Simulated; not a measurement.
C2H9AlO3, singlet, at a GFN2-xTB geometry (such geometries of metal compounds can be far from the true shape); SC-NEVPT2/STO-3G, CASSCF(6,5).

Here is a job for the program.
Input:
```yaml
crystal:
  periodic: [false, false, false]
  atoms:
    - {symbol: Al, position_ang: [0.16159762, 0.04856479, 0.65416875]}
    - {symbol: C, position_ang: [1.65186997, 1.31737471, 0.20062425]}
    - {symbol: H, position_ang: [2.30234864, 0.95722299, -0.59708747]}
    - {symbol: H, position_ang: [2.29947367, 1.46538357, 1.06481671]}
    - {symbol: H, position_ang: [1.31563984, 2.31196236, -0.09369992]}
    - {symbol: O, position_ang: [0.60890798, -1.54185950, 0.80443568]}
    - {symbol: H, position_ang: [0.93249628, -2.40101661, 1.01892760]}
    - {symbol: O, position_ang: [-1.14903334, 0.72568885, 1.43681827]}
    - {symbol: H, position_ang: [-1.68334553, 1.07413768, 2.13187995]}
    - {symbol: C, position_ang: [-0.55463669, -0.57609697, -2.31587739]}
    - {symbol: O, position_ang: [-0.81865722, -0.04147366, -1.04037017]}
    - {symbol: H, position_ang: [-1.39784308, -1.17248259, -2.67443939]}
    - {symbol: H, position_ang: [0.31611410, -1.21659979, -2.19861565]}
    - {symbol: H, position_ang: [-0.32642766, 0.21121759, -3.03855046]}
    - {symbol: H, position_ang: [-1.57236434, 0.55232052, -1.03297645]}
basis:
  gaussian:
    orbitals: STO-3G
magnetization: {spin_polarized: false}
correlation: {method: sc_nevpt2, electrons: all, active_space: {window: {electrons: 6, orbitals: 5}}}
```

### Question
Write the output that the program gives for this input, abridged.

### Answer

```
Functional definition: HF
577 factors; integrals over basis functions are off by at most 5.0e-5 eV
mean field evaluation 1: about -14707.5791 eV, gradient 3.4e1 eV
mean field evaluation 2: about -14707.7707 eV, gradient 3.4e1 eV
mean field evaluation 4: about -14711.5709 eV, gradient 1.2e0 eV
mean field evaluation 8: about -14711.5752 eV, gradient 5.8e-6 eV
mean field -14711.57523532 eV, -540.6404180341 hartree, gradient 1.2e-6 eV, S^2 0.000000; 0 other end points of the search recorded, 0 dependent functions left out
reference -14711.57523532 eV, -540.6404180341 hartree; 29, 29 occupied and 14, 14 virtual orbitals, 577 factors
state -14712.40444256 eV, -540.6708908384 hartree
state -14712.40444256 eV, -540.6708908384 hartree; corrected -14717.95451675 eV, -540.8748523029 hartree
state -14712.39349493 eV, -540.6704885204 hartree
state -14712.39349493 eV, -540.6704885204 hartree; corrected -14717.89840248 eV, -540.8727901411 hartree
state -14712.40444256 eV, -540.6708908384 hartree; corrected -14717.95451675 eV, -540.8748523029 hartree
the orbitals are reached from a further start. From the first start the search ends at -14712.39347558 eV, -540.6704878090 hartree
Total energy: -14717.95451675 eV, -540.8748523029 hartree
```
